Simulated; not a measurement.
The numbers below are computed, except where a source is named.
Species: Sg+. Configuration: [Rn] 5f14 6d3 7s1.5 7p0.5 (fractional occupations, a model configuration). Level of theory: Dirac Kohn-Sham, BLYP, spin-unpolarised, spherical densities, finite nucleus; open shells fill j = l - 1/2 first; Fermi nuclear charge, rms radius 5.97 fm (estimated from 0.836 A^(1/3) + 0.57 fm) (a radial shooting solver on a logarithmic mesh with Libxc functionals).

Unscreened Slater integrals over Kohn-Sham orbitals (cm^-1). Large and small components are both included. Empty in this configuration: 6d5/2.

integral,value
"F0(7p1/2,7p1/2)",57483
"F0(7p1/2,6d3/2)",67740
"G1(7p1/2,6d3/2)",21981
"F0(7p1/2,7s1/2)",62772
"G1(7p1/2,7s1/2)",40957
"F0(7p1/2,5f7/2)",74259
"G4(7p1/2,5f7/2)",2511.2
"F0(7p1/2,6d5/2)",66683
"G3(7p1/2,6d5/2)",17309
"F0(6d3/2,6d3/2)",95308
"F2(6d3/2,6d3/2)",49809
"F0(6d3/2,7s1/2)",78771
"G2(6d3/2,7s1/2)",28580
"F0(6d3/2,5f7/2)",120320
"F2(6d3/2,5f7/2)",35801
"G3(6d3/2,5f7/2)",12808
"G5(6d3/2,5f7/2)",9904.4
"F0(6d3/2,6d5/2)",91815
"F2(6d3/2,6d5/2)",47728
"G2(6d3/2,6d5/2)",47529
"G4(6d3/2,6d5/2)",31354
"F0(7s1/2,7s1/2)",70436
"F0(7s1/2,5f7/2)",89680
"G3(7s1/2,5f7/2)",4163.8
"F0(7s1/2,6d5/2)",77028
"G2(7s1/2,6d5/2)",31108
"F0(5f7/2,5f7/2)",226890
"F2(5f7/2,5f7/2)",113930
"F4(5f7/2,5f7/2)",75124
"F6(5f7/2,5f7/2)",55479
"F0(5f7/2,6d5/2)",113010
"F2(5f7/2,6d5/2)",31218
"F4(5f7/2,6d5/2)",15234
"G1(5f7/2,6d5/2)",12493
"G3(5f7/2,6d5/2)",10304
"G5(5f7/2,6d5/2)",8033.8
"F0(6d5/2,6d5/2)",88712
"F2(6d5/2,6d5/2)",46197
"F4(6d5/2,6d5/2)",30421

The run behind this needed 0.3 s on one thread (processor not recorded).
